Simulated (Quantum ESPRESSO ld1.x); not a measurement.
Input file for ld1.x (Quantum ESPRESSO 7.5):

```
 &input
    zed=93.0,
    iswitch=1,
    rel=2,
    dft='PZ',
    config='[Rn] 5f4',
    rel_dist='energy',
    verbosity='high',
    lsmall=.true.,
    prefix='ld1',
    max_out_wfc=37,
    file_charge='ld1.rho',
 /
```

Command: `OMP_NUM_THREADS=1 ld1.x < ld1.in > ld1.out`

It prints (banner and zero overlaps left out):

```
     Program LD1 v.7.5 starts

     --------------------------- All-electron run ----------------------------

     dirac relativistic calculation

     atomic number is 93.00
     dft =PZ   lsd =0 sic =0 latt =0  beta=0.20 tr2=1.0E-14
     Exchange-correlation= PZ
                           (   1   1   0   0   0   0   0)
     mesh =2143 r(mesh) =  99.82319 a.u. xmin = -8.00 dx = 0.00800
     1 Ry =  13.60569312 eV, c = 137.03599908

     n l j   nl                  e(Ry)          e(Ha)          e(eV)
     Spin orbit split results
     1 0 0.5 1S 1( 2.00)   -8737.094001165   -4368.547000582-118874.2197666
     2 0 0.5 2S 1( 2.00)   -1639.902092939    -819.951046469 -22312.0046283
     2 1 0.5 2P 1( 2.00)   -1581.889091742    -790.944545871 -21522.6975369
     2 1 1.5 2P 1( 4.00)   -1285.102952784    -642.551476392 -17484.7164070
     3 0 0.5 3S 1( 2.00)    -416.676377668    -208.338188834  -5669.1709261
     3 1 0.5 3P 1( 2.00)    -390.333636116    -195.166818058  -5310.7596686
     3 1 1.5 3P 1( 4.00)    -321.759972892    -160.879986446  -4377.7674504
     4 0 0.5 4S 1( 2.00)    -108.083399860     -54.041699930  -1470.5495702
     4 1 0.5 4P 1( 2.00)     -96.195351848     -48.097675924  -1308.8044371
     4 1 1.5 4P 1( 4.00)     -78.199246398     -39.099623199  -1063.9549489
     3 2 1.5 3D 1( 4.00)    -280.237218921    -140.118609461  -3812.8216023
     3 2 2.5 3D 1( 6.00)    -266.406724362    -133.203362181  -3624.6481376
     5 0 0.5 5S 1( 2.00)     -25.509070461     -12.754535231   -347.0685845
     5 1 0.5 5P 1( 2.00)     -20.849940238     -10.424970119   -283.6778885
     5 1 1.5 5P 1( 4.00)     -16.506513956      -8.253256978   -224.5825634
     4 2 1.5 4D 1( 4.00)     -59.324590639     -29.662295319   -807.1521749
     4 2 2.5 4D 1( 6.00)     -56.027534806     -28.013767403   -762.2934450
     6 0 0.5 6S 1( 2.00)      -5.346163074      -2.673081537    -72.7382542
     5 2 1.5 5D 1( 4.00)      -9.704127227      -4.852063614   -132.0313771
     5 2 2.5 5D 1( 6.00)      -9.059613736      -4.529806868   -123.2623243
     4 3 2.5 4F 1( 6.00)     -31.183513343     -15.591756672   -424.2733130
     4 3 3.5 4F 1( 8.00)     -30.316071689     -15.158035845   -412.4711681
     6 1 0.5 6P 1( 2.00)      -3.981610174      -1.990805087    -54.1725662
     6 1 1.5 6P 1( 4.00)      -3.250968537      -1.625484269    -44.2316803
     5 3 2.5 5F 1( 4.00)      -2.016236144      -1.008118072    -27.4322902
     5 3 3.5 5F 1( 0.00)      -1.942821384      -0.971410692    -26.4334315
     Averaged results
     1 0     1S 1( 2.00)   -8737.094001165   -4368.547000582-118874.2197666
     2 0     2S 1( 2.00)   -1639.902092939    -819.951046469 -22312.0046283
     2 1     2P 1( 6.00)   -1384.031665770    -692.015832885 -18830.7101170
     3 0     3S 1( 2.00)    -416.676377668    -208.338188834  -5669.1709261
     3 1     3P 1( 6.00)    -344.617860633    -172.308930317  -4688.7648565
     4 0     4S 1( 2.00)    -108.083399860     -54.041699930  -1470.5495702
     4 1     4P 1( 6.00)     -84.197948215     -42.098974107  -1145.5714450
     3 2     3D 1(10.00)    -271.938922186    -135.969461093  -3699.9175235
     5 0     5S 1( 2.00)     -25.509070461     -12.754535231   -347.0685845
     5 1     5P 1( 6.00)     -17.954322716      -8.977161358   -244.2810051
     4 2     4D 1(10.00)     -57.346357139     -28.673178569   -780.2369370
     6 0     6S 1( 2.00)      -5.346163074      -2.673081537    -72.7382542
     5 2     5D 1(10.00)      -9.317419133      -4.658709566   -126.7699454
     4 3     4F 1(14.00)     -30.687832398     -15.343916199   -417.5292302
     6 1     6P 1( 6.00)      -3.494515749      -1.747257875    -47.5453089
     5 3     5F 1( 4.00)      -1.974284853      -0.987142426    -26.8615138

     final scf error:  9.3E-15 reached in  37 iterations

     Etot =  -57727.358791 Ry,  -28863.679396 Ha, -785420.728516 eV

     Ekin =   71263.798034 Ry,   35631.899017 Ha,  969593.366831 eV
     Encl = -149387.954367 Ry,  -74693.977184 Ha,-2032526.663390 eV
     Eh   =   21343.293218 Ry,   10671.646609 Ha,  290390.297756 eV
     Exc  =    -946.495676 Ry,    -473.247838 Ha,  -12877.729713 eV

     normalization and overlap integrals

     s(1S/1S) =  1.000000  <r> =   0.0134  <r2> =    0.0003  r(max) =   0.0079
     LC norm =  0.86914479 + SC norm =  0.13085521 =  1.00000000
     s(2S/2S) =  1.000000  <r> =   0.0556  <r2> =    0.0037  r(max) =   0.0476
     LC norm =  0.96910722 + SC norm =  0.03089278 =  1.00000000
     s(2P/2P) =  1.000000  <r> =   0.0449  <r2> =    0.0026  r(max) =   0.0346
     LC norm =  0.96898579 + SC norm =  0.03101421 =  1.00000000
     s(2P/2P) =  1.000000  <r> =   0.0553  <r2> =    0.0037  r(max) =   0.0429
     LC norm =  0.97390491 + SC norm =  0.02609509 =  1.00000000
     s(3S/3S) =  1.000000  <r> =   0.1448  <r2> =    0.0242  r(max) =   0.1347
     LC norm =  0.98938556 + SC norm =  0.01061444 =  1.00000000
     s(3P/3P) =  1.000000  <r> =   0.1360  <r2> =    0.0217  r(max) =   0.1254
     LC norm =  0.98943061 + SC norm =  0.01056939 =  1.00000000
     s(3P/3P) =  1.000000  <r> =   0.1546  <r2> =    0.0278  r(max) =   0.1425
     LC norm =  0.99088183 + SC norm =  0.00911817 =  1.00000000
     s(4S/4S) =  1.000000  <r> =   0.3145  <r2> =    0.1118  r(max) =   0.2998
     LC norm =  0.99612992 + SC norm =  0.00387008 =  1.00000000
     s(4P/4P) =  1.000000  <r> =   0.3127  <r2> =    0.1114  r(max) =   0.2951
     LC norm =  0.99623148 + SC norm =  0.00376852 =  1.00000000
     s(4P/4P) =  1.000000  <r> =   0.3496  <r2> =    0.1389  r(max) =   0.3300
     LC norm =  0.99679589 + SC norm =  0.00320411 =  1.00000000
     s(3D/3D) =  1.000000  <r> =   0.1332  <r2> =    0.0208  r(max) =   0.1103
     LC norm =  0.99098326 + SC norm =  0.00901674 =  1.00000000
     s(3D/3D) =  1.000000  <r> =   0.1387  <r2> =    0.0224  r(max) =   0.1148
     LC norm =  0.99134306 + SC norm =  0.00865694 =  1.00000000
     s(5S/5S) =  1.000000  <r> =   0.6530  <r2> =    0.4769  r(max) =   0.6209
     LC norm =  0.99873696 + SC norm =  0.00126304 =  1.00000000
     s(5P/5P) =  1.000000  <r> =   0.6785  <r2> =    0.5172  r(max) =   0.6360
     LC norm =  0.99883362 + SC norm =  0.00116638 =  1.00000000
     s(5P/5P) =  1.000000  <r> =   0.7584  <r2> =    0.6458  r(max) =   0.7113
     LC norm =  0.99903036 + SC norm =  0.00096964 =  1.00000000
     s(4D/4D) =  1.000000  <r> =   0.3458  <r2> =    0.1378  r(max) =   0.3171
     LC norm =  0.99700280 + SC norm =  0.00299720 =  1.00000000
     s(4D/4D) =  1.000000  <r> =   0.3568  <r2> =    0.1465  r(max) =   0.3274
     LC norm =  0.99713806 + SC norm =  0.00286194 =  1.00000000
     s(6S/6S) =  1.000000  <r> =   1.4338  <r2> =    2.2937  r(max) =   1.3171
     LC norm =  0.99969020 + SC norm =  0.00030980 =  1.00000000
     s(5D/5D) =  1.000000  <r> =   0.8470  <r2> =    0.8152  r(max) =   0.7644
     LC norm =  0.99922664 + SC norm =  0.00077336 =  1.00000000
     s(5D/5D) =  1.000000  <r> =   0.8753  <r2> =    0.8705  r(max) =   0.7893
     LC norm =  0.99926993 + SC norm =  0.00073007 =  1.00000000
     s(4F/4F) =  1.000000  <r> =   0.3449  <r2> =    0.1392  r(max) =   0.2790
     LC norm =  0.99747820 + SC norm =  0.00252180 =  1.00000000
     s(4F/4F) =  1.000000  <r> =   0.3503  <r2> =    0.1435  r(max) =   0.2835
     LC norm =  0.99753331 + SC norm =  0.00246669 =  1.00000000
     s(6P/6P) =  1.000000  <r> =   1.5929  <r2> =    2.8438  r(max) =   1.4382
     LC norm =  0.99975028 + SC norm =  0.00024972 =  1.00000000
     s(6P/6P) =  1.000000  <r> =   1.8129  <r2> =    3.6798  r(max) =   1.6216
     LC norm =  0.99980663 + SC norm =  0.00019337 =  1.00000000
     s(5F/5F) =  1.000000  <r> =   1.3400  <r2> =    2.1754  r(max) =   1.0115
     LC norm =  0.99966356 + SC norm =  0.00033644 =  1.00000000
     s(5F/5F) =  1.000000  <r> =   1.3739  <r2> =    2.2901  r(max) =   1.0360
     LC norm =  0.99967833 + SC norm =  0.00032167 =  1.00000000

     LC charge = 89.23167840 + SC charge =  0.76832160 = 90.00000000

     ------------------------ End of All-electron run ------------------------
```

Run on one thread of a shared host, so times are rough (Intel(R) Xeon(R) Processor @ 2.60GHz): 0.88 s of CPU time, 0.9 s wall, 37 iterations on 2143 mesh points.
